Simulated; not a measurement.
The same redistribution along the group Ti, Zr, Hf.

Computed with an electronic-structure code on PBE0-D4/def2-TZVP structures; ΔE is electronic, products minus reactants. CCSD(T)/CBS adds triple-zeta CCSD(T) − MP2 to the extrapolated MP2 energy (def2 sets, frozen cores). Functionals use def2-TZVPP. Elements past krypton have def2 core potentials. For Ga, Hf, Ti, Zr outer-core shells are correlated without core-valence functions, which leaves a few kJ/mol of doubt a bond. Scalar relativity is left out up to krypton. One conformer a species, not always the lowest.

```
                                                                                                   reaction  RPA@PBE/def2-TZVPP (kJ/mol)  MP2/CBS(def2) (kJ/mol)  CCSD(T)/CBS(def2) (kJ/mol)
`[OH][Ti]([Cl])([Cl])[Cl]` + `[CH3][Ga]([CH3])[NH2]` → `[CH3][Ti]([Cl])([Cl])[Cl]` + `[CH3][Ga]([NH2])[OH]`                           75                      70                          70
`[OH][Zr]([Cl])([Cl])[Cl]` + `[CH3][Ga]([CH3])[NH2]` → `[CH3][Zr]([Cl])([Cl])[Cl]` + `[CH3][Ga]([NH2])[OH]`                          102                     105                         104
`[OH][Hf]([Cl])([Cl])[Cl]` + `[CH3][Ga]([CH3])[NH2]` → `[CH3][Hf]([Cl])([Cl])[Cl]` + `[CH3][Ga]([NH2])[OH]`                          102                     106                         105
```

Largest T1 diagnostic: 0.024, for `[OH][Ti]([Cl])([Cl])[Cl]`.

Wall-clock times of runs on species here (6 to 12 atoms): PBE0-D4/def2-TZVPP single point (8 runs), 1.8 to 6 s each; CCSD(T)/def2-TZVPP single point (8 runs), 61 s to 4.7 min each. They ran on 4 threads of various AMD EPYC, Arm Neoverse and Intel Xeon processors (where recorded). Some hosts were shared, and the program was a development build.
